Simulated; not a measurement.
Reactions of `N[Si]Br`.

Gas-phase electronic energies from the program, PBE0-D4/def2-TZVP geometries. CCSD(T)/CBS is the MP2 limit (def2-TZVPP, def2-QZVPP) plus CCSD(T) − MP2 in def2-TZVPP, frozen cores. This one scheme is used for every species, atoms too. Functionals use def2-TZVPP. Open shells (•) are unrestricted, without spin–orbit coupling. Spin–orbit coupling would lower the free atoms: a little for Si; clearly for Br. Bonds to Br are less sure, by a few kJ/mol each and by 10 to 20 or more in all where they break to atoms, as the def2 sets lack core-valence functions. Scalar relativity is left out up to krypton. Each species was taken in one conformer, which may not be the lowest.

| reaction | B2PLYP (eV) | CCSD(T)/def2-SVP (eV) | ωB97X-V (eV) | B97M-V (eV) |
| --- | --- | --- | --- | --- |
| `N[Si]Br` + CH₃OH → `CO[Si]Br` + NH₃ | -0.42 | -0.32 | -0.39 | -0.42 |
| `N[Si]Br` + `O[SiH3]` → `[SiH3]O[Si]Br` + NH₃ | -0.45 | -0.43 | -0.45 | -0.47 |
| `N[Si]Br` + H₂S → `N[Si]S` + HBr | 0.38 | 0.37 | 0.37 | 0.34 |
| `N[Si]Br` + H₂O → `N[Si]O` + HBr | 0.08 | 0.10 | 0.07 | 0.06 |
| `N[Si]Br` + H₂O → `O[Si]Br` + NH₃ | -0.36 | -0.26 | -0.34 | -0.37 |
| `N[Si]Br` + H₂ → `[SiH]Br` + NH₃ | 1.15 | 1.05 | 1.15 | 1.11 |
| `N[Si]Br` + HCl → `Cl[Si]Br` + NH₃ | -0.14 | -0.03 | -0.10 | -0.17 |
| `N[Si]Br` + HBr → `Br[Si]Br` + NH₃ | -0.12 | -0.01 | -0.07 | -0.12 |
| `N[Si]Br` + `[SiH3]N[SiH3]` → `N[Si]N([SiH3])[SiH3]` + HBr | 0.50 | 0.34 | 0.44 | 0.45 |
| `N[Si]Br` → Br• + 2 H• + N• + Si• | 16.33 | 14.93 | 16.62 | 16.58 |

(1) Give the CCSD(T)/CBS values in the same order. (Estimate.)

Largest T1 diagnostic: 0.014, for `N[Si]S`.

Results:

(1) The calculation gave: -0.40, -0.47, 0.37, 0.14, -0.30, 1.15, -0.14, -0.14, 0.41, 16.62 eV.

Wall-clock times of runs on species here (2 to 13 atoms): CCSD(T)/def2-SVP single point (19 runs), 0.1 to 7.5 s each; B97M-V/def2-TZVPP single point (19 runs), 0.15 to 22 s each; PBE0-D4/def2-TZVP relaxation (19 runs), 0.15 to 75 s each; MP2/def2-QZVPP single point (7 runs), 4.3 to 44 s each. They ran on 2 to 4 threads of various AMD EPYC and Arm Neoverse processors (where recorded). Some hosts were shared, and the program was a development build.
